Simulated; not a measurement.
Ga(IMe)H3 (C5H11GaN2), relaxed as a singlet with RKS PBE0-D4/def2-SVP, starting from the GFN1-xTB geometry. Force threshold 0.02 eV/Å.

Another isomer (singlet) lies 2.30 eV lower at PBE0-D4/def2-TZVP; other spin states weren't run for this one.

Start:

```tsv
atom	x (Å)	y (Å)	z (Å)
C1	0.2229	-0.0355	0.0993
C2	0.8856	1.7254	-1.5026
C3	-1.3816	0.7142	-1.2907
C4	-1.9395	-0.2297	-0.4947
C5	-1.1221	-1.6754	1.3641
Ga6	2.0736	-0.3211	1.1196
N7	-0.0715	0.8131	-0.9059
N8	-0.9452	-0.6642	0.3395
H9	1.6306	1.1605	-2.0656
H10	0.3651	2.4104	-2.1692
H11	1.3846	2.2894	-0.7128
H12	-1.8019	1.3130	-2.0802
H13	-2.9429	-0.6175	-0.4537
H14	-0.6985	-1.3124	2.3020
H15	-2.1837	-1.8771	1.4948
H16	-0.6076	-2.5923	1.0697
H17	1.9022	0.5956	2.3680
H18	3.1472	0.1549	0.0929
H19	2.0826	-1.8511	1.4255
```

(1) Estimate the energy that the relaxation releases and the steps that it takes.

(2) Does the start keep its bonding?

(3) Predict the relaxed structure.

## Answers

(1) 2.4 kcal/mol, in 30 steps; 2.6 min on 4 threads of Arm Neoverse V1 on a shared host. The force fell under the threshold at step 6, but the optimiser went on and released 0.047 eV more. No frequencies were taken in this run, so the end may be a saddle point.

(2) By distances, no bond broke or formed. The bond that changes most is C1–Ga6, from 2.13 to 2.08 Å (atoms count from 1). A close non-bonded pair moves further: H11–H18, from 2.88 to 2.14 Å.

(3) 
```csv
atom,x (Å),y (Å),z (Å)
C1,0.222,0.014,0.112
C2,0.916,1.648,-1.616
C3,-1.347,0.614,-1.381
C4,-1.914,-0.276,-0.525
C5,-1.096,-1.583,1.452
Ga6,1.979,-0.245,1.199
N7,-0.042,0.775,-0.971
N8,-0.938,-0.624,0.379
H9,1.077,1.332,-2.657
H10,0.554,2.686,-1.601
H11,1.862,1.582,-1.063
H12,-1.763,1.143,-2.235
H13,-2.922,-0.679,-0.485
H14,-0.504,-1.251,2.317
H15,-2.156,-1.644,1.732
H16,-0.737,-2.575,1.141
H17,1.505,0.098,2.683
H18,3.015,0.776,0.553
H19,2.289,-1.790,0.966
```
Bond lengths: 6 × C–N 1.35 to 1.45 Å; 1 × C–Ga 2.08 Å; 1 × C–C 1.36 Å; 8 × C–H 1.09 to 1.10 Å; 3 × Ga–H 1.59 to 1.60 Å.
